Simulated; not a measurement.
Reaction (cleavage of the B–Zn bond): `C[BH][ZnH]` + `NBN` → `CBNBN` + `[ZnH2]`

Calculated with an electronic-structure code (gas phase, PBE0-D4/def2-TZVP geometries, no zero-point term in ΔE). CCSD(T)/CBS is the MP2 limit (def2-TZVPP, def2-QZVPP) plus CCSD(T) − MP2 in def2-TZVPP, frozen cores. Functionals use def2-TZVPP. B3LYP here is the variant with VWN-RPA as its local correlation; programs differ in this. Scalar relativity is left out up to krypton. Each species was taken in one conformer, which may not be the lowest.

Problem. Is it downhill or uphill in electronic energy at CCSD(T)/CBS, and by how much? (Best estimate.)

Solution. The calculation gave: Downhill: ΔE = -154.5 kJ/mol.

Problem. What do these levels give: r2SCAN-D4, PBE, r2SCAN, PBE0, B3LYP, r2SCANh, BHLYP, RPA@PBE/def2-TZVPP, CCSD/def2-SVP, CCSD(T)/def2-SVP, SCS-MP2/def2-TZVPP, MP2/def2-QZVPP? (Estimate.)

Solution. Computed: r2SCAN-D4 -156.8, PBE -146.6, r2SCAN -155.7, PBE0 -150.6, B3LYP -152.5, r2SCANh -156.5, BHLYP -159.1, RPA@PBE/def2-TZVPP -157.7, CCSD/def2-SVP -166.3, CCSD(T)/def2-SVP -168.2, SCS-MP2/def2-TZVPP -159.7, MP2/def2-QZVPP -158.0 kJ/mol.

Largest T1 diagnostic among the species: 0.016.

The D4 term adds −5.0 kJ/mol with B3LYP and −2.9 kJ/mol with PBE0; it sums over pairs of atoms, weighted by their polarisabilities, and B3LYP, whose exchange is more repulsive, gets the larger term. Leaving LDA and LC-ωPBE aside and taking each functional with its dispersion term where it has one, the values, not all of them listed here, spread over 15.2 kJ/mol, from B97M-V to PBE-D4. LDA lies −14.4 kJ/mol from PBE without D4.

Wall-clock times of runs on species here (3 to 13 atoms): LC-wPBE/def2-TZVPP single point (3 runs), 1.6 to 2.7 s each; PBE-D4/def2-TZVPP single point (4 runs), 0.85 to 2.9 s each; PBE0-D4/def2-TZVP relaxation (4 runs), 3.4 to 32 s each; CCSD(T)/def2-TZVPP single point (2 runs), 27 s to 2.5 min each. They ran on 2 to 4 threads of Arm Neoverse V1 (where recorded). Some hosts were shared, and the program was a development build.
